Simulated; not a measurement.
Results of a calculation; reference values are marked as such.
The polonium ion Po15+, configuration [Xe] 4f14 5d1. Code: a radial shooting solver on a logarithmic mesh with Libxc functionals. Model: scalar-relativistic Kohn-Sham, PBE, spin-polarised, spherical densities, finite nucleus; open shells are filled with parallel spins first (spin-orbit coupling, left out, can overturn this in heavy ions); Fermi nuclear charge, rms radius 5.5628 fm.

Normalised radial functions P(r) = r R(r), r in bohr:

```
   r/bohr * 4f up (the largest magnitude, 1.59, reaches the edge; | marks zero)
0.0006843 *
 0.000784 *
0.0008982 *
 0.001029 *
 0.001179 *
 0.001351 *
 0.001547 *
 0.001759 *
 0.002015 *
 0.002309 *
 0.002645 *
  0.00303 *
 0.003472 *
 0.003977 *
 0.004557 *
 0.005221 *
 0.005981 *
 0.006853 *
 0.007851 *
 0.008995 *
  0.01031 *
  0.01181 *
  0.01353 *
  0.01537 *
  0.01761 *
  0.02018 *
  0.02312 *
  0.02649 *
  0.03035 *
  0.03477 |*
  0.03983 |*
  0.04563 |*
  0.05228 | *
   0.0599 |  *
  0.06862 |    *
  0.07862 |      *
  0.09007 |        *
   0.1032 |            *
   0.1182 |                *
   0.1344 |                     *
    0.154 |                           *
   0.1764 |                                 *
   0.2021 |                                        *
   0.2315 |                                              *
   0.2652 |                                                   *
   0.3039 |                                                      *
   0.3482 |                                                      *
   0.3989 |                                                    *
    0.457 |                                               *
   0.5236 |                                         *
   0.5998 |                                 *
   0.6872 |                         *
   0.7873 |                  *
    0.902 |            *
    1.033 |       *
    1.175 |   *
    1.346 | *
    1.542 |*
    1.766 *
    2.024 *
    2.318 *
    2.656 *
    3.043 *
```

4f up: eigenvalue -464.84 eV, 0 radial nodes, <r> = 0.422 bohr, 90 % of the charge inside 0.662 bohr.

Timing: the run behind this took 0.27 s of wall time on one thread (processor not recorded).
